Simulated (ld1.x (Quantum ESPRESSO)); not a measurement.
**astatine (At), TM: configuration errors across variants**

| Item | Value |
| --- | --- |
| Element | At |
| Generator | ld1.x (Quantum ESPRESSO) 7.5 |
| Type | norm-conserving Troullier–Martins (Kleinman–Bylander form) |
| Functional | PBE |
| Relativity | fully relativistic |
| Frozen core | [Xe] 4f14 5d10 |
| Valence charge | 7 |
| Reference configuration | 6s1.75 6p5.25 |
| Partial waves | 6s (bound): rc 1.40 bohr; 6d channel at 0.2 Ry: rc 1.30 bohr; 6p (bound): rc 1.60 bohr |
| Local potential | the p channel |
| Core correction | a·sin(br)/r model core inside 0.70 bohr |

Open shells are filled in proportion to 2j + 1 (rel_dist='average').

All-electron excitation energies from the reference (eV): (1) 6s2 6p5 -3.099; (2) 6s2 6p4 7.599; (3) 6s2 6p3 26.533; (4) 6s2 6p5.3 -4.840; (5) 6s2 6p2 54.426; (6) 6s1 6p5 20.779; (7) 6s1 6p6 9.411.

Tests that are not counted but printed errors over 1 eV. “all radii but the core radius scaled by about 0.81 (s 1.14, p 1.30, d 1.06 bohr)”: 6s2 6p2 (solver errors, printed error +3.6 eV).

A true bound ghost makes a file unfit for plane-wave use even where its test errors are small: the radial tests pick states by their node count and pass the ghost by. Where a test does run into it, the solver fails or the error is huge.

The file “base” misses its own reference levels by 2.5 eV. The file “all radii but the core radius scaled by about 0.81 (s 1.14, p 1.30, d 1.06 bohr)” misses its own reference levels by 2.7 eV. The file “all radii but the core radius scaled by about 1.03 (s 1.44, p 1.66, d 1.34 bohr)” misses its own reference levels by 2.5 eV. The file “all radii but the core radius scaled by about 1.10 (s 1.54, p 1.76, d 1.42 bohr)” misses its own reference levels by 2.4 eV. The file “all radii but the core radius scaled by about 1.25 (s 1.74, p 2.00, d 1.62 bohr)” misses its own reference levels by 2.2 eV. The file “all radii but the core radius scaled by about 1.33 (s 1.86, p 2.12, d 1.72 bohr)” misses its own reference levels by 2.2 eV.

Errors AE − PS in meV (a dash: test not solved or not reliable):

| change | (1) | (2) | (3) | (4) | (5) | (6) | (7) | bound ghosts |
| --- | --- | --- | --- | --- | --- | --- | --- | --- |
| base | +122 | +717 | +1499 | -24 | +2474 | +153 | -417 | s, d5/2 |
| all radii but the core radius scaled by about 0.81 (s 1.14, p 1.30, d 1.06 bohr) | +148 | +955 | +2087 | -39 | – | – | – | d3/2, d5/2 |
| all radii but the core radius scaled by about 1.03 (s 1.44, p 1.66, d 1.34 bohr) | +111 | +643 | +1329 | -22 | +2166 | +136 | -376 | s, d5/2 |
| all radii but the core radius scaled by about 1.10 (s 1.54, p 1.76, d 1.42 bohr) | +87 | +484 | +966 | -18 | +1514 | +95 | -289 | d5/2, s |
| all radii but the core radius scaled by about 1.25 (s 1.74, p 2.00, d 1.62 bohr) | +46 | +228 | +399 | -12 | +541 | +25 | -155 | d3/2, d5/2 |
| all radii but the core radius scaled by about 1.33 (s 1.86, p 2.12, d 1.72 bohr) | +41 | +199 | +337 | -12 | +434 | +15 | -142 | d3/2, d5/2 |

Q: Give the same row for: all radii but the core radius scaled by about 0.88 (s 1.24, p 1.42, d 1.14 bohr).

A: +142, +897, +1951, -35, +3360, +130, -576; bound ghosts: d3/2, d5/2.

Timing: 7 timed runs behind this needed 2.4 to 3 s of wall time each (median 2.5 s), on one thread (processor not recorded).
